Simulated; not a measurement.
Single points on C₁₀H₁₁BOs (relaxed from a model of OsCp(C5H4BH2), whose bonding it doesn't keep).

```yaml
crystal:
  periodic: [false, false, false]
  atoms:
    - {symbol: Os, position_ang: [0.198336, -0.037830, 0.022775]}
    - {symbol: C, position_ang: [1.320566, -0.231781, 1.930727]}
    - {symbol: C, position_ang: [0.301001, -1.240712, 1.888429]}
    - {symbol: C, position_ang: [-0.967750, -0.579929, 1.812867]}
    - {symbol: C, position_ang: [-0.728233, 0.844724, 1.819243]}
    - {symbol: C, position_ang: [0.686139, 1.054768, 1.897995]}
    - {symbol: H, position_ang: [2.394917, -0.412122, 1.973709]}
    - {symbol: H, position_ang: [0.463873, -2.318240, 1.907227]}
    - {symbol: H, position_ang: [-1.943051, -1.064094, 1.777402]}
    - {symbol: H, position_ang: [-1.491496, 1.621483, 1.788141]}
    - {symbol: H, position_ang: [1.191760, 2.019952, 1.924215]}
    - {symbol: C, position_ang: [-0.806147, 0.159955, -1.881697]}
    - {symbol: B, position_ang: [-2.118899, 0.407853, -1.133920]}
    - {symbol: C, position_ang: [-0.162766, -1.146139, -1.825823]}
    - {symbol: C, position_ang: [1.249801, -0.962859, -1.705428]}
    - {symbol: C, position_ang: [1.518120, 0.449602, -1.700825]}
    - {symbol: C, position_ang: [0.271389, 1.138711, -1.818430]}
    - {symbol: H, position_ang: [-2.468310, 1.543494, -0.892685]}
    - {symbol: H, position_ang: [-2.859691, -0.521691, -0.894791]}
    - {symbol: H, position_ang: [-0.686899, -2.102358, -1.835915]}
    - {symbol: H, position_ang: [1.999143, -1.750672, -1.620074]}
    - {symbol: H, position_ang: [2.503969, 0.907343, -1.611210]}
    - {symbol: H, position_ang: [0.134229, 2.220543, -1.821922]}
basis:
  gaussian: {orbitals: def2-SVP, initial_orbitals: start.molden}
hamiltonian: {xc: pbe0, dispersion: d4}
scf: {omitted_lower_state_checks: [starts]}
output: {orbitals: {seedname: orbitals}}
```

The file start.molden holds the orbitals of an earlier run on this structure, at another level or in another basis.

```sh
$ dft run in.yaml --threads 2 --pin off --events-out ev --progress --plain --max-ram 32768MiB --backend cuda --devices 0, --max-vram 18GiB
```

Output, abridged:

```
Functional definition: PBE0
2709 factors; their error is unknown
mean field evaluation 1: about -13672.4499 eV, gradient 2.2e1 eV
mean field evaluation 2: about -13672.7910 eV, gradient 4.1e-1 eV
mean field evaluation 4: about -13672.8244 eV, gradient 1.3e-3 eV
mean field -13672.82442914 eV, -502.4670299978 hartree, gradient 1.5e-5 eV, S^2 0.000000; 0 other end points of the search recorded, 0 dependent functions left out
reference -13672.82446769 eV, -502.4670314145 hartree; 46, 46 occupied and 195, 195 virtual orbitals, 2709 factors
Total energy: -13673.55987384 eV, -502.4940570920 hartree
Checks for a lower state left out: starts
```

Run time 4.9 s (2 threads of AMD EPYC 7R13 on a shared host and a share (18 GiB) of an NVIDIA H100 80GB HBM3), peak host memory 0.89 GiB.

The first input with `gaussian: {orbitals: def2-TZVP, initial_orbitals: start.molden}`, `hamiltonian: {xc: pbe}`, `correlation: {method: rpa}` and without the key `output` (abridged; 12 s):

```
Functional definition: PBE
mean field -13685.27492017 eV, -502.9245771037 hartree, gradient 2.4e-6 eV, S^2 0.000000
11 core orbitals not correlated: weight in the atoms' cores, before any rotation towards them, 1.000 or more for the frozen orbitals, at most 0.000 for the correlated occupied ones
Total energy: -13686.20108213 eV, -502.9586129280 hartree
Checks for a lower state left out: starts
```

The first input with `gaussian: {orbitals: def2-TZVP, fitting: {mean_field: def2-universal-jkfit}, initial_orbitals: start.molden}`, `hamiltonian: {xc: hse06, dispersion: d4}` (abridged; 6 s):

```
Functional definition: HSE06
mean field -13684.47694304 eV, -502.8952519849 hartree, gradient 1.5e-5 eV, S^2 0.000000
Total energy: -13685.16916560 eV, -502.9206906950 hartree
Checks for a lower state left out: starts
```

As the first input, with `correlation: {method: ccsd_t}` and without the key `hamiltonian` (abridged; 12 s):

```
Functional definition: HF
mean field -13586.59373632 eV, -499.2981104858 hartree, gradient 3.6e-6 eV, S^2 0.000000
11 core orbitals not correlated: weight in the atoms' cores, before any rotation towards them, 1.000 or more for the frozen orbitals, at most 0.000 for the correlated occupied ones
second order -51.82354636 eV of doubles, -0.00000000 eV of singles
cycle   1  -48.59130443 eV  change     3.2e0 eV  update   2.7e-1
cycle   2  -50.81055329 eV  change    -2.2e0 eV  update   1.1e-1
cycle   3  -51.26429357 eV  change   -4.5e-1 eV  update   4.5e-2
cycle   4  -51.23702487 eV  change    2.7e-2 eV  update   1.7e-2
cycle   5  -51.22845813 eV  change    8.6e-3 eV  update   9.1e-3
cycle   6  -51.23005923 eV  change   -1.6e-3 eV  update   3.7e-3
cycle   7  -51.22733008 eV  change    2.7e-3 eV  update   1.1e-3
cycle   8  -51.22647314 eV  change    8.6e-4 eV  update   3.9e-4
cycle   9  -51.22700111 eV  change   -5.3e-4 eV  update   1.6e-4
cycle  10  -51.22702411 eV  change   -2.3e-5 eV  update   7.5e-5
perturbative correction -2.55593199 eV, -0.0939287681 hartree
Total energy: -13640.37669242 eV, -501.2745976669 hartree
Checks for a lower state left out: starts
```

As the first input, with `hamiltonian: {xc: pbe, dispersion: d4}` (abridged; 7.5 s):

```
Functional definition: PBE
mean field -13672.88477636 eV, -502.4692477170 hartree, gradient 1.4e-5 eV, S^2 0.000000
Total energy: -13673.73815424 eV, -502.5006087759 hartree
Checks for a lower state left out: starts
```

The first input with `gaussian: {orbitals: def2-TZVP, fitting: {mean_field: def2-universal-jkfit}, initial_orbitals: start.molden}`, `hamiltonian: {xc: pbe, dispersion: d4}`, `output: {forces: true, orbitals: {seedname: orbitals}}` (abridged; 6 s):

```
Functional definition: PBE
mean field -13685.28046603 eV, -502.9247809102 hartree, gradient 1.2e-5 eV, S^2 0.000000
Total energy: -13686.13385355 eV, -502.9561423234 hartree
Atom 0 force    -0.037426     0.009078     0.028911 eV/Å
Atom 1 force     0.170025    -0.026245    -0.010614 eV/Å
Atom 2 force     0.025927    -0.172926    -0.038580 eV/Å
Atom 3 force    -0.164374    -0.093157    -0.001582 eV/Å
Atom 4 force    -0.124995     0.139768     0.001229 eV/Å
Atom 5 force     0.078259     0.155383    -0.036371 eV/Å
Atom 6 force    -0.126389     0.021998    -0.003537 eV/Å
Atom 7 force    -0.019793     0.129472    -0.001402 eV/Å
Atom 8 force     0.123133     0.065241    -0.009812 eV/Å
Atom 9 force     0.094252    -0.102869    -0.011466 eV/Å
Atom 10 force    -0.061984    -0.115665    -0.002661 eV/Å
Atom 11 force    -0.174813     0.033141     0.023175 eV/Å
Atom 12 force     0.025283    -0.004792     0.098651 eV/Å
Atom 13 force    -0.061749    -0.174368    -0.012179 eV/Å
Atom 14 force     0.110607    -0.127694     0.041104 eV/Å
Atom 15 force     0.150066     0.076185     0.041999 eV/Å
Atom 16 force     0.008551     0.184348    -0.011197 eV/Å
Atom 17 force     0.031570    -0.140532    -0.038059 eV/Å
Atom 18 force     0.079811     0.120737    -0.038464 eV/Å
Atom 19 force     0.059055     0.118753     0.000831 eV/Å
Atom 20 force    -0.084958     0.091266    -0.010263 eV/Å
Atom 21 force    -0.112210    -0.054668    -0.010654 eV/Å
Atom 22 force     0.012155    -0.132453     0.000943 eV/Å
Dipole moment:     0.657902    -0.125673     0.323390 e Å
Checks for a lower state left out: starts
```

As the first input, with `gaussian: {orbitals: def2-TZVP, initial_orbitals: start.molden}`, `correlation: {method: mp2}` and without the key `hamiltonian` (abridged; 10 s):

```
Functional definition: HF
mean field -13599.27844229 eV, -499.7642648322 hartree, gradient 7.4e-6 eV, S^2 0.000000
11 core orbitals not correlated: weight in the atoms' cores, before any rotation towards them, 1.000 or more for the frozen orbitals, at most 0.000 for the correlated occupied ones
second order -61.06674283 eV of doubles, -0.00000000 eV of singles
Total energy: -13660.34518512 eV, -502.0084262387 hartree
Checks for a lower state left out: starts
```

Geometry: r2SCAN-D4/def2-SVP.

In the def2 sets Os takes a core potential; there is no spin–orbit coupling. HSE06 is defined as in plane-wave codes, on full-range PBE exchange. Correlated methods freeze 11 core orbitals; core or outer-core shells of Os are correlated, in sets that lack core-valence functions. Single mean-field runs in def2-TZVP are fitted with def2-universal-jkfit.
